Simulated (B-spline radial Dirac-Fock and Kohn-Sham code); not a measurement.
Elastic scattering of 311 eV positrons by the Og atom

Calculated with a B-spline atomic structure program, using relativistic (Dirac) partial waves in the static field of the Dirac-Fock atom, without polarisation or absorption potentials.

```tsv
θ (°)	dσ/dΩ (a₀²/sr)
0	139
10	46.2
20	7.41
30	2.65
40	1.34
50	0.787
60	0.512
70	0.359
80	0.268
90	0.209
100	0.169
110	0.142
120	0.122
130	0.109
140	0.0986
150	0.0916
160	0.0870
170	0.0843
180	0.0835
```

The total elastic cross section is 19.4 a₀², the first transport cross section 2.95 a₀² and the second, weighted with (3/2) sin²θ, 5.12 a₀². The mean deflection is ⟨1 − cos θ⟩ = 0.152, and 4.2 % of the collisions scatter beyond 90°.
